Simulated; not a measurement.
Isolated molecules relaxed with PBE0-D4/def2-TZVP; ΔE leaves out vibrations. CCSD(T)/CBS is the MP2 limit (def2-TZVPP, def2-QZVPP) plus CCSD(T) − MP2 in def2-TZVPP, frozen cores. This one scheme is used for every species. DFT in def2-TZVPP. B3LYP here is the variant with VWN-RPA as its local correlation; programs differ in this. For As outer-core shells are correlated without core-valence functions, which leaves a few kJ/mol of doubt a bond. Scalar relativity is left out up to krypton. Each species was taken in one conformer, which may not be the lowest.

`N[SiH2][AsH]O` + CH₄ → `C[SiH2][AsH]O` + NH₃  (formal exchange of groups at the Si–N bond)

```csv
level,ΔE (kJ/mol)
PBE,44.4
B3LYP,52.7
```

**Question.** What does CCSD(T)/CBS give? (Estimate.)

**Answer.** Computed: +47.4 kJ/mol. The listed levels differ from it by -3.0, 5.3 kJ/mol.

Largest T1 diagnostic among the species: 0.012.

In def2-TZVPP, CCSD(T) changes the Hartree–Fock value by −12.0 kJ/mol (the triples alone add −1.3 kJ/mol) and MP2 changes it by −10.2 kJ/mol.

CCSD(T)/CBS has its own doubt, a few kJ/mol and more with outer-core shells, so smaller differences from it don't rank the levels.

Wall-clock times of runs on species here (4 to 11 atoms): PBE0-D4/def2-TZVPP single point (4 runs), 0.25 to 3.3 s each; CCSD(T)/def2-TZVPP single point (4 runs), 0.55 s to 3.1 min each. They ran on 2 to 4 threads of various AMD EPYC and Arm Neoverse processors (where recorded). Some hosts were shared, so the times are rough. The program was a development build.
